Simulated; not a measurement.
The numbers below are computed, except where a source is named.
Ionisation ladder of iron, from Fe XXIII to Fe XXVI. Each ion is in the ground configuration listed by NIST, and IE = E(next ion) - E(this ion), with E = 0 for the bare nucleus. Level of theory: scalar-relativistic Kohn-Sham, PBE, spin-unpolarised, spherical densities, point nucleus (a radial shooting solver on a logarithmic mesh with Libxc functionals).

species   configuration  E (hartree)  IE, Delta-SCF (eV)  -e(HOMO) (eV)  HOMO  <r> HOMO (bohr)  IE, NIST (eV)       kind  error (eV)
Fe XXIII       [He] 2s2   -812.46172              1954.3         1909.0    2s            0.242           1950  semi-emp.        +3.9
Fe XXIV        [He] 2s1   -740.64304              2042.7         1999.3    2s            0.240         2045.8     theory        -3.1
Fe XXV             [He]   -665.57645              8870.6         8673.7    1s           0.0579         8828.2     theory       +42.5
Fe XXVI             1s1   -339.58634              9240.6         9065.2    1s           0.0572         9277.7     theory       -37.1

Reference values: NIST Atomic Spectra Database (exp. = measured, semi-emp. = semi-empirical, theory = theoretical value adopted there). Errors are taken from the NIST values before rounding. The ionisation energy per charge of the ion left behind rises most, in proportion, at Fe XXV ([He]), from 85.111 to 354.83 eV. Spin polarisation and multiplet splitting are left out, so open shells lie too high by an amount that depends on their filling.

Beside tabulated values, note that spin-unpolarised runs miss the spin-polarisation part of the exchange energy of open shells.

Run times: 4 timed runs behind this needed 0.01 to 0.03 s of wall time each, on one thread (processor not recorded).
